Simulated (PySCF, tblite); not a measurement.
Isomers of C4H10FNSi3. Method: GFN2-xTB as coded in tblite; computed harmonic values from a numerical Hessian at the method's own geometry, unscaled. This tight-binding method is rough: wavenumbers can miss measured ones by several per cent, in bad cases by 10 to 20. Modes of hydrogen on silicon can be 10 to 20 % off. One conformer each.

Electronic energies: PBE0/pcSseg-1 single points on the GFN2-xTB geometries (PySCF, gas phase).

| SMILES | electronic energy, lowest = 0 (kcal/mol) |
| --- | --- |
| N#C[C@@H]1C[SiH2][SiH2][C@@H](F)[SiH2]1 | 17.2 |
| N#C/C([SiH3])=C(/C[SiH3])[SiH2]F | 0.0 |
| C[SiH2][SiH2]/C(=C\F)[SiH2]C#N | 18.9 |

Problem. How do GFN2-xTB zero-point energies change the relative energies?

Solution. 
| SMILES | ZPE (kcal/mol) | of it from modes above 1550 cm⁻¹ | electronic (kcal/mol) | with ZPE, lowest = 0 (kcal/mol) | lowest mode (cm⁻¹) | rings |
| --- | --- | --- | --- | --- | --- | --- |
| N#C/C([SiH3])=C(/C[SiH3])[SiH2]F | 72.2 | 40.3 | 0.0 | 0.0 | 42 | 0 |
| N#C[C@@H]1C[SiH2][SiH2][C@@H](F)[SiH2]1 | 76.0 | 39.3 | 17.2 | 21.1 | 47 | 1 |
| C[SiH2][SiH2]/C(=C\F)[SiH2]C#N | 73.8 | 42.0 | 18.9 | 20.6 | 12i | 0 |

The zero-point energies span 3.8 kcal/mol, from `N#C/C([SiH3])=C(/C[SiH3])[SiH2]F` to `N#C[C@@H]1C[SiH2][SiH2][C@@H](F)[SiH2]1`. Slightly imaginary modes are left out of the zero-point energy: `C[SiH2][SiH2]/C(=C\F)[SiH2]C#N` 12.4i cm⁻¹. The lowest isomer stays, but the order above it changes.

Problem. And how do the electronic energies of GFN2-xTB itself compare?

Solution. `N#C/C([SiH3])=C(/C[SiH3])[SiH2]F` 0.0; `N#C[C@@H]1C[SiH2][SiH2][C@@H](F)[SiH2]1` 46.0; `C[SiH2][SiH2]/C(=C\F)[SiH2]C#N` 69.9 kcal/mol, lowest = 0. Against the energies above, taken from the same isomer `N#C/C([SiH3])=C(/C[SiH3])[SiH2]F`, the largest difference is 51.0 kcal/mol.

Wall times with 19 atoms in the input: PBE0/pcSseg-1 NMR shielding in PySCF (3 runs), 50 to 89 s each. They ran on one thread of Arm Neoverse N1 or Arm Neoverse V1. Each time covers all that its run computed. The hosts were shared, so the times are rough.
